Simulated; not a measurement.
Cu(tfac)(CO) (C6H4CuF3O3). Charge 0, multiplicity 1. Geometry PBE-D4/def2-SVP.

```xyz
17

Cu   -1.736    1.545   -0.065
O    -1.518   -0.145    0.883
C    -0.480   -0.889    0.808
C    -0.523   -2.160    1.626
C     0.673   -0.604    0.028
C     0.827    0.543   -0.769
C     2.165    0.666   -1.538
F     2.344   -0.399   -2.357
F     3.210    0.690   -0.674
F     2.210    1.779   -2.281
O     0.012    1.505   -0.945
H    -1.392   -2.770    1.305
H    -0.697   -1.903    2.691
H     0.399   -2.762    1.539
H     1.501   -1.325    0.047
C    -3.066    2.732   -0.126
O    -3.926    3.498   -0.171
```

Single mean-field runs in def2-TZVP are fitted with def2-universal-jkfit.

Task: Estimate the orbital energies around the gap (eV) with HF/STO-3G, r2SCAN-D4/def2-TZVP, B97M-V/def2-TZVP, PBE0-D4/def2-SVP, PBE0-D4/def2-TZVP.

Result: 
| orbital | HF/STO-3G | r2SCAN-D4/def2-TZVP | B97M-V/def2-TZVP | PBE0-D4/def2-SVP | PBE0-D4/def2-TZVP |
| --- | --- | --- | --- | --- | --- |
| HOMO−9 | -13.36 | -10.04 | -10.15 | -11.22 | -11.33 |
| HOMO−8 | -13.04 | -9.43 | -9.42 | -10.46 | -10.59 |
| HOMO−7 | -13.00 | -8.26 | -8.31 | -9.51 | -9.64 |
| HOMO−6 | -12.80 | -8.15 | -8.20 | -9.36 | -9.51 |
| HOMO−5 | -12.70 | -7.93 | -7.91 | -9.36 | -9.46 |
| HOMO−4 | -11.59 | -7.37 | -7.40 | -8.96 | -9.09 |
| HOMO−3 | -10.80 | -7.34 | -7.38 | -8.86 | -9.01 |
| HOMO−2 | -9.53 | -6.92 | -7.00 | -8.34 | -8.46 |
| HOMO−1 | -7.93 | -6.37 | -6.33 | -7.17 | -7.29 |
| HOMO | -3.51 | -6.12 | -6.15 | -6.98 | -7.13 |
| LUMO | 4.37 | -2.86 | -2.79 | -1.98 | -2.08 |
| LUMO+1 | 5.43 | -2.71 | -2.58 | -1.68 | -1.88 |
| LUMO+2 | 6.34 | -2.47 | -2.40 | -1.61 | -1.71 |
| LUMO+3 | 7.76 | 0.05 | -0.33 | 0.55 | 0.32 |
| LUMO+4 | 9.66 | 0.44 | 0.57 | 1.63 | 1.38 |
| LUMO+5 | 11.23 | 1.55 | 0.93 | 2.24 | 1.59 |

Cost: 5 timed runs behind this (inputs of 17 atoms) needed 8 to 12 s of wall time each (median 8.5 s), on 2 threads of AMD EPYC 7R13, plus one NVIDIA H100 GPU for 3 of the runs. For example: r2SCAN-D4/def2-TZVP single point, 8.5 s on one NVIDIA H100 GPU, with 2 threads; PBE0-D4/def2-TZVP single point, 12 s on one NVIDIA H100 GPU, with 2 threads. This isn't a like-for-like benchmark. The hosts and some GPUs were shared, so the times are rough. The program was a development build.
